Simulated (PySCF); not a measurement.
Coordinates in bohr (charge 0 multiplicity 1):
```
Th    0.1437    0.0000   -0.1206
N    -2.6348    0.0000    1.8571
H     3.5470    0.0000    2.0343
```

Method: PySCF, PBE0, basis Th Stuttgart RSC 1997 with ECP60, N def2-TZVP, H def2-TZVP (scalar-relativistic core potentials, no spin–orbit coupling, density fitting).

This geometry of HThN is a stationary point at this level.

Question: What is the point group?

Answer: Cs.

Question: Is it a minimum?

Answer: Yes: all harmonic wavenumbers are real.

Question: What are the dipole moment and the gap between the highest occupied and lowest empty levels?

Answer: 7.12 D and 3.25 eV.

Question: Give the atomic charges and bond orders.

Answer: 
```csv
atom,Mulliken,Löwdin,polar tensor,Mayer order to Th1
Th1,0.77,0.56,1.43,–
N2,-0.59,-0.41,-0.97,3.02
H3,-0.18,-0.15,-0.46,0.96
```

This need not be the most stable arrangement of these atoms. With an element this heavy the missing spin–orbit coupling can shift these numbers.

Run time: the PySCF run behind this (3 atoms in its input) needed 38 s (wall time) on 4 threads (processor not recorded).
